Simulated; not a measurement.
A set of 12 reactions (ligand exchange), with CCSD(T)/CBS values in kJ/mol:

| reaction | ΔE |
| --- | --- |
| `[InH2][CH2]N1[SiH2][SiH2]1` + `N=C(O)O` → `N=C(O)[O][InH2]` + `CN1[SiH2][SiH2]1` | -91.7 |
| `C[SiH2][SiH2][SeH]` + `[AsH3]` → `C[SiH2][SiH2][AsH2]` + H₂Se | 30.5 |
| `COB(F)[CH2][AlH2]` + `N[SiH2][GeH3]` → `[AlH2][NH][SiH2][GeH3]` + `COB(C)F` | -93.1 |
| `CS[Si](Cl)(Cl)SC` + H–F → `CS[Si](F)(Cl)Cl` + CH₃SH | -68.5 |
| `FC(F)[SiH]1N=C1Cl` + NH₃ → `N[SiH]1N=C1Cl` + `FCF` | -112.8 |
| `N[SiH](Br)C=O` + `[AsH3]` → `N[SiH]([AsH2])C=O` + HBr | 78.5 |
| `C[SiH]([SiH3])[AsH2]` + H₂S → `[SiH3][SiH](S)[AsH2]` + CH₄ | -66.2 |
| `C[SiH2][S][SbH2]` + `BN[SiH3]` → `BN([SiH3])[SiH2]C` + `[SH][SbH2]` | 19.9 |
| `[NH2][GeH2][SiH](N)O` + CH₃OH → `CO[SiH](N)O` + `[NH2][GeH3]` | -110.6 |
| `C[SiH2]C[SiH2]F` + `O[SiH](O)O` → `O[SiH](O)O[SiH2]F` + `C[SiH2]C` | -115.2 |
| `CC(C)([SiH3])S` + `CO[SiH](O)Br` → `CO[SiH](Br)O[SiH3]` + `CC(C)S` | -117.4 |
| `C=NB(C)[SiH3]` + `[OH][AlH][SiH3]` → `[SiH3][O][AlH][SiH3]` + `C=NBC` | -114.7 |

Gas-phase electronic energies from the program, PBE0-D4/def2-TZVP geometries. CCSD(T)/CBS adds triple-zeta CCSD(T) − MP2 to the extrapolated MP2 energy (def2 sets, frozen cores). This one scheme is used for every species. Functionals use def2-TZVPP. B3LYP here is the variant with VWN-RPA as its local correlation; programs differ in this. Elements past krypton have def2 core potentials. For As, Br, Ge, In, Sb, Se outer-core shells are correlated without core-valence functions, which leaves a few kJ/mol of doubt a bond. Scalar relativity is left out up to krypton. Each species was taken in one conformer, which may not be the lowest.

(1) Give the mean, mean absolute and largest difference (level minus CCSD(T)/CBS, kJ/mol) for: r2SCAN-D4, PBE0-D4, B3LYP-D4, ωB97X-V, PBE, PBE0, B3LYP, HF/def2-TZVPP, MP2/def2-TZVPP, CCSD/def2-TZVPP, CCSD(T)/def2-TZVPP, HF/def2-QZVPP, SCS-MP2/def2-QZVPP, MP2/CBS(def2). (Estimate.)

The largest T1 diagnostic in the set is 0.016, for `N=C(O)[O][InH2]` (customary mark 0.02).

CCSD(T)/CBS is a level of theory with its own doubt, and the functionals carry their triple-zeta basis error, so these figures describe this set and don't rank the functionals.

Results:

(1) The calculation gave: 
```tsv
level	mean	mean absolute	largest
r2SCAN-D4	0.6	2.6	-7.5
PBE0-D4	5.6	7.0	14.6
B3LYP-D4	-1.0	2.0	-4.6
ωB97X-V	-0.5	2.2	-10.0
PBE	7.4	9.6	24.0
PBE0	3.9	5.5	13.1
B3LYP	-4.1	5.0	-24.8
HF/def2-TZVPP	-16.4	20.0	-41.2
MP2/def2-TZVPP	-0.2	3.0	7.4
CCSD/def2-TZVPP	-3.2	4.3	-13.4
CCSD(T)/def2-TZVPP	-0.8	2.2	-6.3
HF/def2-QZVPP	-17.8	21.6	-44.0
SCS-MP2/def2-QZVPP	-3.7	4.7	-11.6
MP2/CBS(def2)	0.6	3.8	11.4
```

Wall-clock times of runs on species here (2 to 15 atoms): PBE0-D4/def2-TZVPP single point (47 runs), 0.15 to 9 s each on 2 to 4 threads, plus one NVIDIA H100 GPU for 6 of the runs; wB97X-V/def2-TZVPP single point (47 runs), 0.4 to 14 s each on 2 to 4 threads, plus one NVIDIA H100 GPU for 6 of the runs; MP2/def2-QZVPP single point (37 runs), 2.8 to 42 s each on 2 to 4 threads, plus one NVIDIA H100 GPU for 8 of the runs; PBE0-D4/def2-TZVP vibrational analysis (33 runs), 1.2 s to 3.8 min each on 2 to 4 threads, plus one NVIDIA H100 GPU for 4 of the runs. They ran on various AMD EPYC, Arm Neoverse and Intel Xeon processors (where recorded). Some hosts and some GPUs were shared, so the times are rough. The program was a development build.
